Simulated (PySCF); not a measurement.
## Computed properties of In(Cl)(OH)2(NH3) (ClH₅InNO₂), SMILES N.[OH][In]([OH])[Cl] (of its parts, which are bonded in the computed structure), neutral, multiplicity 1

In(Cl)(OH)2(NH3) (ClH5InNO2), SMILES N.[OH][In]([Cl])[OH] (of its parts, which are bonded in the computed structure), neutral, multiplicity 1. Geometry optimised at B3LYP-D3(BJ)/def2-SVP. The structure was generated by enumeration; whether it is a known compound was not checked. The def2 effective core potentials stand for the cores of In; spin–orbit coupling is left out. Other conformers were not sampled. All values are computed for the isolated molecule unless a solvent is named; none is compared with measurement here.

**Structure.** All 24 harmonic modes at B3LYP-D3(BJ)/def2-SVP (PySCF) are real, so it is a minimum.

**Vibrations.** The strongest infrared lines (harmonic, unscaled, degenerate partners summed) lie at 1140 cm⁻¹ (187 km/mol, H 82 %, N 18 %), 604 cm⁻¹ (126 km/mol, O 51 %, H 29 %, In 15 %), 815 cm⁻¹ (83 km/mol, H 93 %). The softest mode is at 49 cm⁻¹ and the zero-point energy is 40.5 kcal/mol.

**Electronic structure.** PBE0/def2-TZVP (PySCF) places the frontier levels at -8.03 and -1.31 eV, a gap of 6.72 eV, and gives a dipole moment of 3.56 D and a mean polarisability of 63.8 bohr³. PBE/def2-TZVP (PySCF) at the same geometry gives -6.36 and -2.20 eV, so its gap is 2.56 eV narrower. An orbital gap is neither the optical nor the fundamental gap.

**Excitations.** TDDFT-PBE0/def2-SVPD (PySCF) has S1 at 5.22 eV (238 nm, f = 0.020, weak); the most intense of the 10 singlets computed lies at 6.57 eV (f = 0.15). T1 (TDA) is at 4.74 eV. TDDFT-PBE/def2-SVPD (PySCF) puts S1 at 4.30 eV. No vertical singlet excitation falls in the visible range (under 3.1 eV).
